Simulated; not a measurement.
Match the barriers

Saddle point of C2H6BFS, closed shell (C₂H₆BFS ([CH3][CH2][B]([F])[SH]) → C₂H₆ (CC) + BSF; bonds formed: C2–H5; bonds broken: B1–C2, S4–H5), PBE0-D4/def2-TZVP structure:

```
atom    x (Å)    y (Å)    z (Å)
  B1   0.5348  -0.0829   1.3682
  C2  -0.1628   0.5961  -0.1428
  C3  -0.5455  -0.5678  -1.0393
  S4   2.1556   0.3104   1.7342
  H5   1.0637   0.6758   0.3583
  F6  -0.4202  -0.8245   1.9104
  H7   0.3027   1.4002  -0.7343
  H8  -1.0011   1.0842   0.3619
  H9  -1.1707  -0.2273  -1.8672
 H10   0.3437  -1.0386  -1.4632
 H11  -1.1000  -1.3255  -0.4862
```

Program: an electronic-structure code. Basis: def2-TZVPP, with def2-QZVPP for the basis limit. Cores are frozen in the correlated methods. Extrapolation: Hartree–Fock as exp(−7.88 √X), correlation as X^−2.97. Four methods, as single points on the PBE0-D4 structures, gave these electronic barriers from the start structure: 2.108, 2.248, 2.719, 3.190 eV.

(1) The methods were, in alphabetical order, BHLYP-D4, HF, PBE-D4, r2SCAN-D4. Which gave which? (A judgement: the text doesn't fix the answer.)

The T1 diagnostic stays at or below 0.015.

Answers

(1) Computed: PBE-D4 2.108; r2SCAN-D4 2.248; BHLYP-D4 2.719; HF 3.190 eV. For comparison, CCSD(T) at an estimated basis limit (MP2 extrapolated from triple and quadruple zeta, plus CCSD(T) − MP2 in triple zeta) gives 2.474 eV.

Labels in which every atom is bracketed show which atoms are joined, not bond orders.

For scale, one of the runs: CCSD(T)/def2-TZVPP, 250 basis functions, launched by `dft run in.yaml --threads 4 --pin off --events-out ev --progress --plain --max-ram 9574MiB`. Hardware: 4 CPU threads of an Arm Neoverse V2, shared host. Wall time 2.3 min; peak host memory 5.5 GiB.
